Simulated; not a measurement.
Th XV, 76 electrons, occupied as [Xe] 4f14 5d8. Calculated with a radial shooting solver on a logarithmic mesh with Libxc functionals: Dirac Kohn-Sham, PBE, spin-unpolarised, spherical densities, finite nucleus; open shells fill j = l - 1/2 first; Fermi nuclear charge, rms radius 5.7848 fm. Some entries of the table are withheld. Estimate them.

| orbital | occ. | eigenvalue (hartree) | <r> (bohr) |
|---|---|---|---|
| 1s1/2 | 2 | -4038.744 | 0.01411 |
| 2s1/2 | 2 | (1) | 0.05847 |
| 2p1/2 | 2 | (2) | 0.04746 |
| 2p3/2 | 4 | (3) | 0.05741 |
| 3s1/2 | 2 | -195.5616 | 0.1521 |
| 3p1/2 | 2 | -183.3662 | 0.1430 |
| 3p3/2 | 4 | -154.4628 | 0.1609 |
| 3d3/2 | 4 | -134.7488 | 0.1390 |
| 3d5/2 | 6 | -128.8145 | 0.1443 |
| 4s1/2 | 2 | -55.40280 | 0.3313 |
| 4p1/2 | 2 | -49.91524 | 0.3300 |
| 4p3/2 | 4 | -42.44907 | 0.3658 |
| 4d3/2 | 4 | -33.59536 | (4) |
| 4d5/2 | 6 | -32.21105 | (5) |
| 4f5/2 | 6 | -20.59828 | 0.3657 |
| 4f7/2 | 8 | -20.24364 | 0.3711 |
| 5s1/2 | 2 | -18.42916 | 0.6888 |
| 5p1/2 | 2 | -16.30076 | 0.7151 |
| 5p3/2 | 4 | -14.50068 | 0.7854 |
| 5d3/2 | 4 | -11.28855 | 0.8614 |
| 5d5/2 | 4 | -10.99949 | 0.8828 |

Answer. 
(1) 2s1/2 eigenvalue (hartree): -755.1496
(2) 2p1/2 eigenvalue (hartree): -728.6324
(3) 2p3/2 eigenvalue (hartree): -602.4738
(4) 4d3/2 <r> (bohr): 0.3635
(5) 4d5/2 <r> (bohr): 0.3743

The run behind this took 0.14 s (wall time) on one thread (processor not recorded).
